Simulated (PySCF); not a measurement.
Geometry:
```
atom   x (Å)   y (Å)   z (Å)
 Cu1  -0.530  -0.706   0.103
  O2   1.252  -0.410  -0.687
  C3   1.786   0.719  -0.722
  C4   3.196   0.766  -1.341
  F5   3.541  -0.406  -1.847
  F6   4.097   1.104  -0.414
  F7   3.257   1.679  -2.312
  C8   1.278   1.941  -0.263
  C9   0.028   2.065   0.359
 C10  -0.358   3.483   0.819
 F11  -1.589   3.517   1.297
 F12  -0.277   4.349  -0.195
 F13   0.477   3.903   1.773
 O14  -0.813   1.173   0.604
 H15   1.882   2.838  -0.394
 C16  -1.081  -2.605   0.002
 C17  -0.254  -3.646  -0.614
 C18  -1.991  -1.971   0.573
 C19  -3.231  -1.594   1.256
 H20   0.736  -3.695  -0.139
 H21  -0.741  -4.629  -0.519
 H22  -0.093  -3.436  -1.682
 H23  -3.897  -2.466   1.348
 H24  -3.762  -0.804   0.704
 H25  -3.023  -1.206   2.264
```

Theoretical values (PySCF): GIAO B3LYP/pcSseg-1 (pcSseg-2 on Cu) shieldings, geometry: PBE0-D3(BJ)/def2-SVP. Non-relativistic Hamiltonian, fast rotation and ring inversion assumed for equivalent nuclei, one computed conformer, in vacuum.

δ = σ(ref) − σ, references computed at the same level: 13C (σref 179.24) and 1H (σref 31.38) against TMS; H2O for 17O (σref 334.04); CFCl3 for 19F (σref 171.94).

| atoms | nucleus | count | δ (ppm) |
| --- | --- | --- | --- |
| C4/C10 | 13C | 2 | ? |
| H15 | 1H | 1 | 5.83 |
| F5/F6/F7/F11/F12/F13 | 19F | 6 | -89.9 |
| C3/C9 | 13C | 2 | 185.2 |
| C17/C19 | 13C | 2 | ? |
| H20/H21/H22/H23/H24/H25 | 1H | 6 | ? |
| C16/C18 | 13C | 2 | 90.1 |
| C8 | 13C | 1 | 96.3 |
| O2/O14 | 17O | 2 | 349.7 |

Question: Fill in the missing shifts.

Answer: 
- C4/C10: 126.0 ppm, carbon bonded to C, 3 F
- C17/C19: 8.7 ppm, carbon bonded to C, 3 H
- H20/H21/H22/H23/H24/H25: 2.36 ppm, hydrogen on a carbon bonded to C

Shifts are as computed, not scaled to solution data. Of 1313 compounds with measured shifts, 239 miss one by over three times the rms of a fit or turn the order of signals round; such compounds aren't used in these exercises. The averaged F atoms aren't alike in the static structure (σ from 253 to 276 ppm); the average presumes fast exchange among these sites. Unscaled 19F shifts against computed CFCl3 carry errors that often reach 10 to 50 ppm. Unscaled 17O shifts of doubly bonded oxygen tend to come out too high, by tens of ppm or more. Experimental scales use liquid or dissolved standards, which lie at an offset from isolated H2O (liquid H2O: subtract about 36 ppm).

Timing: the B3LYP/pcSseg-1 Cu:pcSseg-2 NMR shielding run behind this (25 atoms in its input) took 2.4 min on 2 threads of Intel Xeon Platinum 8488C, with a peak memory of 4.1 GiB. The host was shared, so the time is rough.
